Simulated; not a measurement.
Results of a calculation; reference values are marked as such.
P III, 13 electrons, occupied as [Ne] 3s2 3p1 (the NIST ground configuration). Code: a radial shooting solver on a logarithmic mesh with Libxc functionals. Model: scalar-relativistic Kohn-Sham, PBE, spin-polarised, spherical densities, point nucleus; open shells are filled with parallel spins first.

Local quantities along the radius. ELF = 1/(1 + alpha^2) is the electron localisation function; alpha = (tau - tau_W)/tau_unif compares the Pauli kinetic energy density with that of the uniform gas (summed over spins). tau is taken from the large components.

r (bohr),ELF,alpha
0.004868,1.000,0.009770
0.005533,1.000,0.009992
0.006289,1.000,0.01026
0.00709,1.000,0.01057
0.008059,1.000,0.01097
0.009159,1.000,0.01144
0.01033,1.000,0.01198
0.01174,1.000,0.01267
0.01334,1.000,0.01351
0.01516,1.000,0.01455
0.01709,1.000,0.01574
0.01943,1.000,0.01733
0.02208,1.000,0.01933
0.0249,1.000,0.02171
0.0283,0.999,0.02500
0.03216,0.999,0.02936
0.03655,0.999,0.03526
0.04121,0.998,0.04282
0.04684,0.997,0.05414
0.05324,0.995,0.07062
0.06002,0.991,0.09346
0.06822,0.983,0.1306
0.07754,0.965,0.1896
0.08812,0.925,0.2855
0.09936,0.844,0.4305
0.1129,0.687,0.6757
0.1283,0.480,1.040
0.1447,0.319,1.461
0.1645,0.229,1.834
0.1869,0.218,1.894
0.2125,0.281,1.601
0.2395,0.407,1.207
0.2723,0.579,0.8532
0.3094,0.721,0.6223
0.3489,0.803,0.4947
0.3965,0.849,0.4212
0.4507,0.867,0.3921
0.5122,0.861,0.4020
0.5775,0.827,0.4576
0.6564,0.729,0.6101
0.746,0.510,0.9800
0.8411,0.252,1.723
0.956,0.109,2.852
1.087,0.095,3.081
1.235,0.207,1.955
1.392,0.506,0.9885
1.582,0.793,0.5114
1.799,0.887,0.3572
2.028,0.896,0.3409
2.305,0.861,0.4015
2.62,0.770,0.5461
2.977,0.593,0.8290
3.357,0.357,1.341
3.815,0.141,2.467
4.336,0.038,5.044
4.889,0.008,10.97
5.557,0.001,28.47
6.315,0.000,85.49

On this mesh the ELF has minima near r = 0.19, 1.1 bohr, which separate the shells, and maxima near 0.45 (0.87), 2.0 (0.90).

The calculation behind this took 0.18 s on one thread (processor not recorded).
